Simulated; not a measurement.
Species: Ts. Configuration: [Rn] 5f14 6d9 7s2 7p5 6f1 (a chosen configuration; the ground configuration is not known). Calculated with a radial shooting solver on a logarithmic mesh with Libxc functionals: scalar-relativistic Kohn-Sham, PBE, spin-polarised, spherical densities, finite nucleus; open shells are filled with parallel spins first (spin-orbit coupling, left out, can overturn this in heavy ions); Fermi nuclear charge, rms radius 6.13 fm (estimated from 0.836 A^(1/3) + 0.57 fm).

Unscreened Slater integrals over Kohn-Sham orbitals (cm^-1). They are taken over the spin-up orbitals.

F0(6f,6f): 12300
F2(6f,6f): 7131.0
F4(6f,6f): 4877.7
F6(6f,6f): 3657.5
F0(6f,7p): 15221
F2(6f,7p): 928.61
G2(6f,7p): 189.44
G4(6f,7p): 122.62
F0(6f,7s): 15249
G3(6f,7s): 80.516
F0(6f,6d): 15261
F2(6f,6d): 304.38
F4(6f,6d): 57.324
G1(6f,6d): 70.635
G3(6f,6d): 42.430
G5(6f,6d): 29.851
F0(7p,7p): 76597
F2(7p,7p): 42108
F0(7p,7s): 87412
G1(7p,7s): 42933
F0(7p,6d): 92740
F2(7p,6d): 33026
G1(7p,6d): 12852
G3(7p,6d): 10933
F0(7s,7s): 108520
F0(7s,6d): 122080
G2(7s,6d): 39905
F0(6d,6d): 148920
F2(6d,6d): 80587
F4(6d,6d): 54925

Derived for the open shells (J is the average intra-shell exchange parameter used in DFT+U). 6d: Racah B = F2/49 - 5 F4/441 = 1022 cm^-1, C = 35 F4/441 = 4359 cm^-1, C/B = 4.27, F4/F2 = 0.682, J = (F2 + F4)/14 = 9679 cm^-1. 7p: J = F2/5 = 8422 cm^-1. 6f: F4/F2 = 0.684, F6/F2 = 0.513, J = (286 F2 + 195 F4 + 250 F6)/6435 = 606.8 cm^-1.

Cost: the calculation behind this took 0.88 s of wall time on one thread of Arm Neoverse N1. The host was shared with other jobs.
